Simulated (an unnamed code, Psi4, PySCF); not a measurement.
C3H7O2, charge -1, singlet, at a GFN2-xTB geometry (a state made from the parent by changing its charge) (in this run its highest filled SCF level lies above zero, so its values depend strongly on the basis, on diffuse functions most of all). Base run: CCSD(T)/STO-3G run with PySCF.

Here is a job for PySCF.
```python
from pyscf import gto, scf, cc

mol = gto.M(
    atom='''
C     1.977736    0.377320    0.065767
O     1.177883   -0.604949   -0.517433
C    -0.195462   -0.214792   -0.665832
C    -1.029956    0.046890    0.642368
O    -2.293632    0.244987    0.406115
H     1.893106    1.333914   -0.472780
H     1.719518    0.553920    1.116502
H     3.010689    0.022326    0.005997
H    -0.662249   -1.044708   -1.200936
H    -0.248754    0.683221   -1.301808
H    -0.793921   -0.852562    1.318700
H    -0.506309    0.927078    1.171055
''',
    basis='sto-3g',
    charge=-1,
    spin=0,
    verbose=4,
)

mf = scf.RHF(mol)
mf.kernel()

mycc = cc.CCSD(mf)
mycc.kernel()
et = mycc.ccsd_t()
print('E(CCSD(T)) = %.10f' % (mycc.e_tot + et))
```

The same geometry, method and basis name were run in the unnamed code and Psi4 and PySCF, at each program's defaults and at the settings that a row names. The base is PySCF at its defaults. Differences at the defaults can come from grids, fitting, cores and function types together.

```csv
code and settings,ΔE vs base (mEh),basis functions,E (Eh),SCF cycles
"PySCF, defaults (exact integrals, spherical functions, all electrons correlated)",0.000,32,-263.99923,9
"Psi4, defaults (exact integrals, spherical functions, all electrons correlated)",0.000,32,-263.99923,11
"unnamed code, defaults (factorised integrals, spherical functions, frozen core)",1.398,32,-263.99783,-
"PySCF, frozen core",1.377,32,-263.99785,9
"Psi4, exact integrals, spherical functions, frozen core",1.377,32,-263.99785,11
"unnamed code, high accuracy, frozen core",1.377,32,-263.99785,-
```
